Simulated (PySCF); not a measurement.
def2 core potentials replace the inner electrons of Sn. The geometry has C3v symmetry (within 0.05 Å) and had no frequency check at the DFT level, so a distortion to lower symmetry isn't ruled out.

B3LYP has the VWN-RPA correlation part, as in Gaussian. Delta-SCF ions had no search for a lower state. Excitations are Tamm–Dancoff values on a coarser integration grid. The basis has no diffuse functions, so Rydberg states are missing or too high.

Cartesian coordinates (Å):
```xyz
34

Sn     1.8932     0.0315     0.0363
Sn    -0.9731     1.6228     0.0313
Sn    -0.9183    -1.6549     0.0292
O      0.0022     0.0003    -0.7466
O      0.8367     1.5094     1.1666
H      1.2064     2.1770     1.7590
O      2.1906     1.6073    -1.3965
O      0.2103     2.7061    -1.4004
C      1.3891     2.4952    -1.7856
H      1.7741     3.1864    -2.5600
O     -1.7288    -0.0297     1.1610
H     -2.4976    -0.0423     1.7458
O     -2.4816     1.0916    -1.4064
O     -2.4432    -1.1728    -1.4084
C     -2.8482    -0.0468    -1.7963
H     -3.6372    -0.0595    -2.5729
O      0.8865    -1.4821     1.1640
H      1.2736    -2.1311     1.7656
O      0.3015    -2.6969    -1.4027
O      2.2435    -1.5315    -1.3981
C      1.4727    -2.4464    -1.7871
H      1.8815    -3.1245    -2.5609
C      3.8793     0.0633     0.9645
F      4.8417     0.0907     0.0667
F      4.0156    -1.0210     1.7214
F      3.9719     1.1387     1.7404
C     -1.9980     3.3275     0.9534
F     -1.1296     3.9917     1.7095
F     -2.9759     2.8702     1.7293
F     -2.5036     4.1437     0.0526
C     -1.8880    -3.3930     0.9488
F     -1.0133    -3.9993     1.7458
F     -2.3209    -4.2493     0.0472
F     -2.9133    -2.9727     1.6833
```
Charge +1, spin multiplicity 1.

### Question
Estimate the S1 oscillator strength, HOMO–LUMO gap, LUMO, vertical electron affinity (Delta-SCF) and S1 excitation (TDA) that B3LYP-D3(BJ)/def2-SVP // PBE0-D3(BJ)/def2-SVP (PySCF 2.14.0) returns for this input.

### Answer

- S1 oscillator strength = 0.001
- HOMO–LUMO gap = 6.41 eV
- LUMO = -5.53 eV
- vertical electron affinity (Delta-SCF) = 4.02 eV
- S1 excitation (TDA) = 5.87 eV
